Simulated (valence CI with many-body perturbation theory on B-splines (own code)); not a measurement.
Bh³⁺: electric-dipole lines

Computed by relativistic CI+MBPT: four valence electrons over a frozen Dirac-Fock core [Rn] 5f14, radial functions for each j: 7 s, 7 p, 8 d, 6 f, 4 g, 1 h, with the one-electron correlation potential Σ1, the two-electron term Σ2, the three-electron term Σ3, Breit, model QED; selected CI, second order for the rest (own B-spline code, finite nucleus).

No measured spectrum was set against this ion. As an estimate, terms of the open shell hold to 2 to 4 % of their energy, and close levels can change places; different configurations can be misplaced against each other by 1,000 to 8,000 cm⁻¹. Among the levels kept, up to 340 cm⁻¹ of a level comes from second order outside the variational space, and about a tenth of that is noise between levels of different J, which matters for small intervals.

Lines 351 to 400 of 561 in falling wavelength, among levels below 17.672 eV, chosen from the strongest by gf and those to the six lowest levels. Wavelengths and rates use the calculated energies, so an error of 2000 cm⁻¹ moves a line at 1064 Å by 2.1 % and its rate by three times that or more. Electric multipoles are in the length gauge, E1 and E2 with the static RPA response of the core. Weak lines are less certain than strong ones. Lines between different terms over intervals too small for the method are left out, as are lines whose strength nearly cancels. Where a level lies close to another of its J and parity, the split of strength between their lines is uncertain. The highest levels of a list are the least certain.

Levels are named by their leading jj configuration (3d3/2^4 stands for four electrons in 3d with j = 3/2), which in mixed levels can hold well under half, so a name can repeat and another be missing. Letters in brackets count levels of one name in rising energy.

| λ vac (Å) | Upper | Lower | A (s⁻¹) | log gf | Branch % |
| --- | --- | --- | --- | --- | --- |
| 1064 | (6d3/2^2 7s 7p3/2) J=3 | (6d3/2^2 6d5/2 7s) J=4 [a] | 8.70e+08 | 0.01 | 42.1 |
| 1063 | (6d3/2 6d5/2^2 7p3/2) J=2 [d] | (6d3/2 6d5/2^2 7s) J=3 [b] | 5.62e+08 | -0.32 | 12.1 |
| 1063 | (6d3/2^2 6d5/2 7p3/2) J=5 [c] | (6d3/2^2 6d5/2 7s) J=4 [b] | 3.44e+08 | -0.19 | 13.0 |
| 1062 | (6d3/2^2 6d5/2 7p3/2) J=2 [e] | (6d3/2^2 6d5/2 7s) J=1 [b] | 1.24e+09 | 0.02 | 32.3 |
| 1062 | (6d5/2^3 7p1/2) J=4 | (6d3/2^2 6d5/2^2) J=5 | 2.66e+08 | -0.39 | 13.1 |
| 1062 | (6d3/2 6d5/2^2 7p3/2) J=3 [a] | (6d3/2 6d5/2^2 7s) J=4 [a] | 2.40e+08 | -0.55 | 9.5 |
| 1060 | (6d3/2^2 7s 7p3/2) J=1 [b] | (6d3/2^2 7s^2) J=2 | 9.68e+08 | -0.31 | 35.0 |
| 1060 | (6d3/2^2 7s 7p3/2) J=0 | (6d3/2^2 6d5/2 7s) J=1 [a] | 2.76e+09 | -0.33 | 64.1 |
| 1059 | (6d3/2 6d5/2^2 7p3/2) J=3 [f] | (6d3/2 6d5/2^2 7s) J=3 [c] | 5.42e+08 | -0.20 | 11.1 |
| 1058 | (6d3/2 6d5/2^2 7p3/2) J=2 [a] | (6d3/2 6d5/2^2 7s) J=1 [a] | 3.11e+08 | -0.58 | 11.6 |
| 1058 | (6d3/2 6d5/2 7s 7p3/2) J=2 | (6d3/2 6d5/2^2 7s) J=2 [a] | 4.02e+08 | -0.47 | 18.0 |
| 1058 | (6d3/2 6d5/2^2 7p1/2) J=2 [c] | (6d3/2^3 6d5/2) J=2 | 8.13e+07 | -1.17 | 5.5 |
| 1057 | (6d3/2^3 7p3/2) J=1 [a] | (6d3/2^3 6d5/2) J=1 | 7.94e+08 | -0.40 | 30.1 |
| 1056 | (6d5/2^2 7s 7p1/2) J=3 [b] | (6d3/2 6d5/2^2 7s) J=4 [a] | 5.26e+08 | -0.21 | 19.2 |
| 1056 | (6d3/2^2 6d5/2 7p3/2) J=2 [a] | (6d3/2^2 6d5/2 7s) J=1 [a] | 2.77e+08 | -0.64 | 9.2 |
| 1054 | (6d3/2^2 6d5/2 7p3/2) J=3 [c] | (6d3/2^2 7s^2) J=2 | 3.88e+08 | -0.34 | 18.3 |
| 1053 | (6d3/2^2 6d5/2 7p3/2) J=6 | (6d3/2^2 6d5/2 7s) J=5 | 2.17e+09 | 0.67 | 83.2 |
| 1053 | (6d3/2 6d5/2^2 7p3/2) J=6 | (6d3/2 6d5/2^2 7s) J=5 [a] | 1.73e+09 | 0.57 | 70.2 |
| 1053 | (6d3/2^2 6d5/2 7p3/2) J=1 [c] | (6d3/2^2 6d5/2 7s) J=1 [b] | 3.65e+08 | -0.74 | 9.9 |
| 1053 | (6d3/2 6d5/2^2 7p3/2) J=5 [b] | (6d3/2 6d5/2^3) J=4 [a] | 2.68e+08 | -0.31 | 6.8 |
| 1053 | (6d3/2^3 7p3/2) J=1 [b] | (6d3/2^3 7s) J=2 | 2.02e+08 | -1.00 | 7.3 |
| 1052 | (6d3/2 6d5/2 7s 7p1/2) J=3 [c] | (6d3/2^3 7s) J=2 | 3.75e+08 | -0.36 | 24.9 |
| 1049 | (6d3/2 6d5/2^2 7p3/2) J=3 [d] | (6d3/2^2 6d5/2^2) J=3 [c] | 1.53e+08 | -0.75 | 5.0 |
| 1049 | (6d3/2 6d5/2^2 7p3/2) J=4 [b] | (6d3/2 6d5/2^2 7s) J=5 [a] | 1.63e+08 | -0.61 | 5.4 |
| 1049 | (6d3/2 6d5/2^2 7p3/2) J=4 [c] | (6d3/2 6d5/2^2 7s) J=3 [c] | 1.50e+08 | -0.65 | 7.1 |
| 1049 | (6d3/2 6d5/2^2 7p3/2) J=4 [a] | (6d3/2 6d5/2^2 7s) J=3 [a] | 6.04e+08 | -0.05 | 20.7 |
| 1049 | (6d3/2 6d5/2 7s 7p3/2) J=3 [a] | (6d3/2^2 6d5/2^2) J=4 [b] | 1.48e+08 | -0.77 | 4.7 |
| 1048 | (6d3/2 6d5/2^2 7p1/2) J=3 [d] | (6d3/2^2 6d5/2 7s) J=2 [a] | 1.48e+08 | -0.77 | 10.9 |
| 1047 | (6d3/2^2 6d5/2 7p3/2) J=1 [b] | (6d3/2^2 6d5/2 7s) J=2 [a] | 1.94e+09 | -0.02 | 54.1 |
| 1046 | (6d5/2^2 7s 7p1/2) J=4 | (6d3/2^2 6d5/2 7s) J=3 [b] | 3.39e+08 | -0.30 | 25.2 |
| 1046 | (6d3/2 6d5/2^2 7p3/2) J=2 [f] | (6d3/2 6d5/2^2 7s) J=3 [c] | 3.70e+08 | -0.52 | 8.4 |
| 1046 | (6d3/2^2 7s 7p3/2) J=2 [b] | (6d3/2^2 6d5/2 7s) J=3 [b] | 1.10e+09 | -0.05 | 45.2 |
| 1046 | (6d3/2^2 6d5/2 7p3/2) J=3 [b] | (6d3/2^2 6d5/2 7s) J=4 [a] | 7.97e+08 | -0.04 | 26.0 |
| 1045 | (6d3/2^3 7p3/2) J=2 | (6d3/2^3 7s) J=2 | 7.23e+08 | -0.23 | 22.9 |
| 1045 | (6d3/2 6d5/2^2 7p3/2) J=1 [c] | (6d3/2^2 6d5/2^2) J=1 | 4.35e+08 | -0.67 | 10.4 |
| 1045 | (6d3/2 6d5/2^2 7p3/2) J=3 [c] | (6d3/2 6d5/2^2 7s) J=2 [a] | 2.29e+08 | -0.58 | 11.4 |
| 1044 | (6d3/2 6d5/2^2 7p3/2) J=2 [f] | (6d3/2 6d5/2^3) J=2 [a] | 7.70e+08 | -0.20 | 17.5 |
| 1044 | (6d3/2 6d5/2^2 7p3/2) J=4 [b] | (6d3/2^2 6d5/2^2) J=4 [b] | 3.21e+08 | -0.33 | 10.6 |
| 1044 | (6d3/2^3 7p3/2) J=0 | (6d3/2^3 7s) J=1 | 3.68e+09 | -0.22 | 93.5 |
| 1044 | (6d3/2^2 6d5/2 7p3/2) J=2 [d] | (6d3/2^2 7s^2) J=2 | 6.36e+08 | -0.28 | 17.5 |
| 1042 | (6d3/2 6d5/2^2 7p3/2) J=4 [a] | (6d3/2 6d5/2^2 7s) J=4 [a] | 7.38e+08 | 0.03 | 25.3 |
| 1042 | (6d3/2^2 6d5/2 7p3/2) J=2 [d] | (6d3/2^2 6d5/2^2) J=3 [a] | 3.77e+08 | -0.51 | 10.4 |
| 1042 | (6d3/2 6d5/2^2 7p3/2) J=2 [c] | (6d3/2 6d5/2^2 7s) J=2 [a] | 5.61e+08 | -0.34 | 19.8 |
| 1042 | (6d3/2^3 7p3/2) J=1 [b] | (6d3/2^3 6d5/2) J=1 | 4.78e+08 | -0.63 | 17.3 |
| 1041 | (6d3/2 6d5/2^2 7p1/2) J=1 [b] | (6d3/2^3 7s) J=2 | 2.51e+08 | -0.91 | 11.8 |
| 1041 | (6d3/2 6d5/2^2 7p3/2) J=3 [c] | (6d3/2^2 6d5/2^2) J=4 [b] | 2.52e+08 | -0.54 | 12.5 |
| 1040 | (6d3/2^2 7s 7p3/2) J=1 [a] | (6d3/2^2 6d5/2 7s) J=2 [a] | 7.48e+08 | -0.44 | 33.0 |
| 1040 | (6d3/2 6d5/2 7s 7p3/2) J=1 [b] | (6d3/2 6d5/2^2 7s) J=1 [b] | 9.10e+08 | -0.35 | 34.3 |
| 1040 | (6d3/2^2 6d5/2 7p3/2) J=5 [d] | (6d3/2^2 6d5/2 7s) J=4 [b] | 1.07e+08 | -0.72 | 4.1 |
| 1040 | (6d3/2^2 6d5/2 7p3/2) J=5 [a] | (6d3/2^2 6d5/2 7s) J=4 [a] | 8.32e+08 | 0.17 | 49.6 |

The run behind this took 5.8 min of wall time on one thread of Intel Xeon Platinum 8488C (Sapphire Rapids). The host was shared, so the time is rough.
